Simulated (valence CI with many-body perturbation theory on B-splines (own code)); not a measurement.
**Energy levels of Lv CXI**

Computed by valence CI with perturbative core correlation (CI+MBPT): four valence electrons over a frozen Dirac-Fock core [He], radial functions for each j: 11 s, 11 p, 10 d, 8 f, 5 g, 2 h, with the one-electron correlation potential Σ1, the two-electron term Σ2, the three-electron term Σ3, Breit, model QED; selected CI, second order for the rest, scaled by the run's own slope (own B-spline code, finite nucleus).

No measured spectrum was set against this ion. As an estimate, large intervals hold to a few tenths of a per cent, small ones and those within an open d or f shell to about a per cent. Among the levels kept, up to 1700 cm⁻¹ of a level comes from second order outside the variational space, and about a tenth of that is noise between levels of different J, which matters for small intervals. The start configuration was taken from a lighter ion of the sequence.

Levels 1 to 45 of 51, with energies above the lowest level, (2s^2 2p1/2^2) J=0. "Leading %" is the weight of the configuration and term that name the level; weights of strongly mixed levels are sums over their largest components and can fall short, so below about 35 % the name and the second component can differ from the true leading terms, or belong to a minority configuration. In the jj column 3d3/2^4 stands for four electrons in 3d with j = 3/2.

```csv
No.,Configuration,Term,J,E (eV),Leading %,Second component,Leading jj,g
1,2s2 2p2,3P,0,0,67,33 % 2s2 2p2 1S,2s^2 2p1/2^2 (100 %),
2,2s2 2p2,3P,1,13762,100,,2s^2 2p1/2 2p3/2 (100 %),1.423
3,2s2 2p2,1D,2,13768,66,34 % 2s2 2p2 3P,2s^2 2p1/2 2p3/2 (100 %),1.058
4,2s 2p3,3P°,2,14251,50,23 % 2s 2p3 5S°,2s 2p1/2^2 2p3/2 (100 %),1.398
5,2s 2p3,1P°,1,14429,33,28 % 2s 2p3 3D°,2s 2p1/2^2 2p3/2 (100 %),1.084
6,2s2 2p2,3P,2,27698,66,33 % 2s2 2p2 1D,2s^2 2p3/2^2 (99 %),1.239
7,2s2 2p2,1S,0,27826,66,33 % 2s2 2p2 3P,2s^2 2p3/2^2 (99 %),
8,2s 2p3,5S°,2,28011,52,44 % 2s 2p3 3D°,2s 2p1/2 2p3/2^2 (100 %),1.495
9,2s 2p3,3D°,3,28041,100,,2s 2p1/2 2p3/2^2 (100 %),1.220
10,2s 2p3,3P°,0,28220,100,,2s 2p1/2 2p3/2^2 (100 %),
11,2s 2p3,1D°,2,28250,74,22 % 2s 2p3 3D°,2s 2p1/2 2p3/2^2 (100 %),0.975
12,2s 2p3,3P°,1,28256,34,28 % 2s 2p3 3S°,2s 2p1/2 2p3/2^2 (100 %),1.222
13,2s 2p3,3P°,1,28258,33,28 % 2s 2p3 3S°,2s 2p1/2 2p3/2^2 (100 %),1.228
14,2p4,3P,2,28776,66,33 % 2p4 1D,2p1/2^2 2p3/2^2 (99 %),1.242
15,2p4,1S,0,28906,65,33 % 2p4 3P,2p1/2^2 2p3/2^2 (99 %),
16,2s2 2p 3s,3P°,0,34078,100,,2s^2 2p1/2 3s (100 %),
17,2s2 2p 3s,3P°,1,34078,67,33 % 2s2 2p 3s 1P°,2s^2 2p1/2 3s (100 %),1.224
18,2s2 2p 3p,3D,1,34197,74,22 % 2s2 2p 3p 1P,2s^2 2p1/2 3p1/2 (100 %),0.556
19,2s2 2p 3p,3P,0,34335,64,32 % 2s2 2p 3p 1S,2s^2 2p1/2 3p1/2 (96 %),
20,2s 2p2 3s,5P,1,34539,38,33 % 2s 2p2 3s 3S,2s 2p1/2^2 3s (100 %),1.901
21,2s 2p2 3s,3P,0,34644,65,32 % 2s 2p2 3s 1S,2s 2p1/2^2 3s (96 %),
22,2s 2p2 3p,3P°,1,34685,33,19 % 2s 2p2 3p 5D°,2s 2p1/2^2 3p1/2 (100 %),1.233
23,2s 2p2 3p,3P°,0,34698,55,38 % 2s 2p2 3p 5D°,2s 2p1/2^2 3p1/2 (100 %),
24,2s2 2p 3p,3D,2,38316,50,33 % 2s2 2p 3p 1D,2s^2 2p1/2 3p3/2 (100 %),1.097
25,2s2 2p 3p,3P,1,38321,50,30 % 2s2 2p 3p 3S,2s^2 2p1/2 3p3/2 (100 %),1.488
26,2s2 2p 3d,3F°,2,38430,75,20 % 2s2 2p 3d 1D°,2s^2 2p1/2 3d3/2 (100 %),0.695
27,2s2 2p 3d,3D°,1,38455,50,33 % 2s2 2p 3d 1P°,2s^2 2p1/2 3d3/2 (100 %),0.821
28,2s 2p2 3p,3P°,2,38780,38,17 % 2s 2p2 3p 5P°,2s 2p1/2^2 3p3/2 (100 %),1.435
29,2s 2p2 3p,3D°,1,38800,28,22 % 2s 2p2 3p 1P°,2s 2p1/2^2 3p3/2 (100 %),1.148
30,2s 2p2 3d,3D,2,38896,30,16 % 2s 2p2 3d 3F,2s 2p1/2^2 3d3/2 (100 %),1.037
31,2s 2p2 3d,3D,1,38897,50,32 % 2s 2p2 3d 5F,2s 2p1/2^2 3d3/2 (100 %),0.481
32,2s2 2p 3d,3F°,3,39227,45,33 % 2s2 2p 3d 1F°,2s^2 2p1/2 3d5/2 (100 %),1.053
33,2s2 2p 3d,3P°,2,39227,48,36 % 2s2 2p 3d 3D°,2s^2 2p1/2 3d5/2 (100 %),1.272
34,2s 2p2 3d,3D,3,39676,40,15 % 2s 2p2 3d 5D,2s 2p1/2^2 3d5/2 (100 %),1.279
35,2s 2p2 3d,3D,2,39701,27,23 % 2s 2p2 3d 3F,2s 2p1/2^2 3d5/2 (100 %),1.043
36,2s 2p3,3P°,2,42098,50,22 % 2s 2p3 5S°,2s 2p3/2^3 (100 %),1.387
37,2s 2p3,1P°,1,42276,34,27 % 2s 2p3 3D°,2s 2p3/2^3 (100 %),1.090
38,2p4,3P,1,42658,100,,2p1/2 2p3/2^3 (100 %),1.423
39,2p4,1D,2,42664,67,33 % 2p4 3P,2p1/2 2p3/2^3 (100 %),1.056
40,2s2 2p 4s,3P°,0,45366,100,,2s^2 2p1/2 4s (100 %),
41,2s2 2p 4s,3P°,1,45370,67,33 % 2s2 2p 4s 1P°,2s^2 2p1/2 4s (100 %),1.239
42,2s2 2p 4p,3D,1,45414,74,22 % 2s2 2p 4p 1P,2s^2 2p1/2 4p1/2 (100 %),0.570
43,2s2 2p 4p,3P,0,45454,67,33 % 2s2 2p 4p 1S,2s^2 2p1/2 4p1/2 (100 %),
44,2s 2p2 4s,5P,1,45824,38,33 % 2s 2p2 4s 3S,2s 2p1/2^2 4s (100 %),1.916
45,2s 2p2 4s,3P,0,45852,67,33 % 2s 2p2 4s 1S,2s 2p1/2^2 4s (100 %),
```

Where two levels of one J and parity lie close, their mixing, g and order are uncertain.

The ionisation energy to 2s2 2p 2P°_1/2 of the next ion comes out as 58244 eV. All 51 levels together are meant to be complete up to 47380 eV.

Timing: the run behind this took 72 s of wall time on one thread of Intel Xeon 6975P-C (Granite Rapids). The host was shared with other jobs, which can slow a run.
